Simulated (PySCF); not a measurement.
**Basis and Hamiltonian dependence of the excitation energy of At⁺**

At⁺ [Xe] 4f14 5d10 6s2 6p4 (3P) → At⁺ [Xe] 4f14 5d10 6s1 6p4 7s1 (5P). Calculated with PySCF 2.14 from differences of total energies of unrestricted determinants, without spin-orbit coupling. Values in eV.

```json
{"basis": "aug-cc-pwCVDZ-PP with ECP60MDF", "Hamiltonian": "ECP", "functions": "48", "UHF": "21.480", "LDA": "22.630", "PBE0": "22.350", "MP2 (valence)": "21.119", "CCSD(T) (valence)": "n/a"}
{"basis": "aug-cc-pVTZ-PP with ECP60MDF", "Hamiltonian": "ECP", "functions": "55", "UHF": "21.482", "LDA": "22.622", "PBE0": "22.339", "MP2 (valence)": "21.259", "CCSD(T) (valence)": "19.103"}
{"basis": "def2-TZVPPD with the def2 core potential (60 electrons)", "Hamiltonian": "ECP", "functions": "59", "UHF": "21.486", "LDA": "22.635", "PBE0": "22.352", "MP2 (valence)": "21.281", "CCSD(T) (valence)": "20.612"}
{"basis": "aug-cc-pVTZ-PP with one added diffuse shell each of d, f type with ECP60MDF", "Hamiltonian": "ECP", "functions": "67", "UHF": "21.481", "LDA": "22.621", "PBE0": "22.339", "MP2 (valence)": "21.260", "CCSD(T) (valence)": "19.066"}
{"basis": "aug-cc-pVQZ-PP with ECP60MDF", "Hamiltonian": "ECP", "functions": "92", "UHF": "21.478", "LDA": "22.626", "PBE0": "22.343", "MP2 (valence)": "21.353", "CCSD(T) (valence)": "20.695"}
{"basis": "aug-cc-pVQZ-PP with one added diffuse shell each of s, p, d, f, g type with ECP60MDF", "Hamiltonian": "ECP", "functions": "117", "UHF": "21.477", "LDA": "22.624", "PBE0": "22.342", "MP2 (valence)": "21.354", "CCSD(T) (valence)": "n/a"}
{"basis": "aug-cc-pVQZ-DK3", "Hamiltonian": "spin-free X2C", "functions": "118", "UHF": "21.475", "LDA": "n/a", "PBE0": "n/a", "MP2 (valence)": "n/a", "CCSD(T) (valence)": "n/a"}
{"basis": "aug-cc-pwCVTZ-DK3 with one added diffuse shell each of s, d, f type", "Hamiltonian": "spin-free X2C", "functions": "138", "UHF": "21.472", "LDA": "22.581", "PBE0": "22.316", "MP2 (valence)": "21.329", "CCSD(T) (valence)": "n/a"}
```

Task: Estimate the row for def2-QZVPPD with the def2 core potential (60 electrons) (ECP, 91 functions).

Result: From the rows with the same Hamiltonian and similar size; the calculation gives UHF 21.48; LDA 22.62; PBE0 22.34; MP2 (valence) 21.36; CCSD(T) (valence) 20.69 (eV).

Frozen in the all-electron rows: valence: [Xe] 4f14 5d10; with a core potential, the same shells as far as they lie outside it.

Spin-orbit coupling is strong in these open shells (close to jj coupling), so the scalar numbers refer to model states. The upper state lies above the first ionisation limit, where it may autoionise and the basis confines it. A Rydberg-like electron needs more diffuse functions than a valence basis has.
